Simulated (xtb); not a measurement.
C₂H₇OSi, charge +1, singlet, at a GFN2-xTB geometry (a state made from the parent by changing its charge), atoms displaced at random by about 0.05 Å a coordinate. Base run: GFN1-xTB run with xtb.

xtb was given this input:
```
$ xtb mol.xyz --gfn 1 --chrg 1 --opt --json

# file mol.xyz
11

C      1.72415348    -0.77959147     0.19666305
Si    -0.09676394    -0.00977781     0.04168940
C     -1.80099861    -0.67164089     0.27086115
O      0.13705192     1.47911737    -0.46880006
H      1.86588783    -1.05112337     1.22779656
H      1.76500568    -1.54854435    -0.41948521
H      2.37967679    -0.19444728    -0.09493917
H     -2.30699175    -0.71497076    -0.61449061
H     -2.30965365    -0.07257968     1.09505766
H     -1.64892788    -1.83515464     0.76728636
H     -0.56555607     2.22137938    -0.85099685
```

Base: optimiser steps 15.

A changed run: ΔE vs base (kJ/mol) -125.2; optimiser steps 15.

Name the change that produced these shifts.
(A) engine = inertial
(B) opt level = vtight
(C) opt level = lax
(D) alpb = cs2
(E) opt level = tight

D, alpb = cs2
